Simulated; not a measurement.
Stepwise reaction of `CC(C)(C)[O][Ge][O]C(C)(C)C` with hydrogen chloride, as a gas-phase model of exchange steps in deposition or etching. ΔE in kJ/mol.

Program: an electronic-structure code. Geometries: PBE0-D4/def2-TZVP. ΔE: electronic, gas phase. CCSD(T)/CBS is the MP2 limit (def2-TZVPP, def2-QZVPP) plus CCSD(T) − MP2 in def2-TZVPP, frozen cores. This one scheme is used for every species. Functionals use def2-TZVPP. B3LYP here is the variant with VWN-RPA as its local correlation; programs differ in this. For Ge outer-core shells are correlated without core-valence functions, which leaves a few kJ/mol of doubt a bond. Scalar relativity is left out up to krypton. One conformer a species, not always the lowest.

```
step                                                    reaction  PBE-D4  B3LYP-D4  ωB97M-V  CCSD(T)/CBS
   2  `CC(C)(C)[O][Ge][Cl]` + HCl → `[Cl][Ge][Cl]` + `CC(C)(C)O`   -30.3     -24.7    -28.6        -23.8
```

(1) Give the row of step 1, `CC(C)(C)[O][Ge][O]C(C)(C)C` + HCl → `CC(C)(C)[O][Ge][Cl]` + `CC(C)(C)O`. (Best estimate.)

(2) By hand: ΔE of the 2 steps together at CCSD(T)/CBS.

## Answers

(1) The program gave:
```tsv
step	reaction	PBE-D4	B3LYP-D4	ωB97M-V	CCSD(T)/CBS
1	`CC(C)(C)[O][Ge][O]C(C)(C)C` + HCl → `CC(C)(C)[O][Ge][Cl]` + `CC(C)(C)O`	-58.2	-58.1	-57.7	-49.1
```

(2) (-49.1) + (-23.8) = -72.9 kJ/mol, or -36.5 kJ/mol a step.

In ΔE each step is higher than the one before. All are downhill at CCSD(T)/CBS. PBE-D4 differs from CCSD(T)/CBS by -9.1 to -6.5 kJ/mol a step. Isolated molecules leave out the surface, adducts and barriers. Largest T1 diagnostic: 0.013.

Wall times of runs on species here (2 to 29 atoms): PBE0-D4/def2-TZVPP single point (5 runs), 0.2 to 6.5 s each on 2 to 11 threads, plus one NVIDIA H100 GPU for 2 of the runs; CCSD(T)/def2-TZVPP single point (5 runs), 0.25 s to 17 min each on 2 to 11 threads, plus one NVIDIA H100 GPU for 2 of the runs. They ran on AMD EPYC 7R13 or Arm Neoverse V1 (where recorded). Some hosts and some GPUs were shared, so the times are rough. The program was a development build.
